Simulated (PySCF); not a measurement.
NMR data simulated for an unnamed compound:

¹H NMR (600 MHz, computed): δ 5.30 (s, 2H), 5.29 (s, 2H), 4.77 (s, 6H), 2.76 (s, 3H), 0.23 (br s, 1H).

¹³C{¹H} NMR (computed): δ 27.8 (CH3).

- GFN2-xTB geometry
- NMR shieldings at PBE0/pcSseg-1/GIAO
- run in PySCF 2.14
- in vacuum, non-relativistic, one computed conformer, one averaged value for each set of equivalent atoms

Chemical shifts δ = σref − σ; ¹H (31.72 ppm), ¹³C (186.93 ppm) against TMS, all at this level.

Which of these does the molecule contain: a ketone, a Si–H bond, an NH or NH2 group, a (CH3)2CH unit, a C≡C triple bond, an N-methyl group?

Answers


- A ketone: no.
- A Si–H bond: yes (δH 5.30 (s)).
- An NH or NH2 group: yes (δH 0.23 (br s)).
- A (CH3)2CH unit: no.
- A C≡C triple bond: no.
- An N-methyl group: yes (δC 27.8; δH 2.76 (s)).

The data belong to `InChI=1S/CH14N2OSi4/c1-2-7-4-8-3(5)6/h2H,7-8H2,1,5-6H3`; they needn't prove each group on their own.

Carbon signals by region: 1 below 50 ppm.

OH and NH positions are those of a molecule without intermolecular hydrogen bonds; in solution they move with solvent, concentration and temperature, and exchange usually removes their couplings. Shifts are as computed. Against solution values, carbons near 30 ppm lie about +3 ppm off and those near 130 ppm about +5 ppm. Of 1211 compounds with measured shifts, 218 miss one by over three times the rms of a fit or turn the order of signals round; such compounds aren't used in these exercises. No couplings were computed; multiplicities are counted from neighbouring protons, with m where these are inequivalent, close in shift, in a saturated or five-membered ring or joined by F or P, and br s for small geminal =CH2 splittings.

The PBE0/pcSseg-1 NMR shielding run behind this (22 atoms in its input) took 46 s on one thread of Intel Xeon 6975P-C, with a peak memory of 1 GiB. The host was shared, so the time is rough.
